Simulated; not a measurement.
Molecule: sum formula BNH$_{3}$, charge 0, multiplicity 2. It need not be the lowest isomer of its formula. SMILES: [BH]N

Atoms: B1, N2, H3, H4, H5. Bonds: B1-N2, B1-H3, N2-H4, N2-H5.

Optimised bond lengths (Å) and angles (degrees) at several levels: PBE/def2-TZVP with the program; PBE0/def2-TZVP with the program; wB97X-V/def2-TZVP with the program.

```
coordinate  PBE/def2-TZVP  PBE0/def2-TZVP  wB97X-V/def2-TZVP
----------  -------------  --------------  -----------------
B1-N2               1.381           1.374                  …
B1-H3               1.201           1.195                  …
N2-H4               1.021           1.011              1.011
N2-H5               1.016           1.007                  …
N2-B1-H3            125.3           125.1                  …
B1-N2-H4            124.0           123.7                  …
B1-N2-H5            123.3           123.2              123.3
H4-N2-H5            112.7           113.1                  …
```

**Question.** Fill in the missing entries.

**Answer.** 
- B1-N2, wB97X-V/def2-TZVP: 1.380
- B1-H3, wB97X-V/def2-TZVP: 1.198
- N2-H5, wB97X-V/def2-TZVP: 1.008
- N2-B1-H3, wB97X-V/def2-TZVP: 125.0
- B1-N2-H4, wB97X-V/def2-TZVP: 123.4
- H4-N2-H5, wB97X-V/def2-TZVP: 113.3
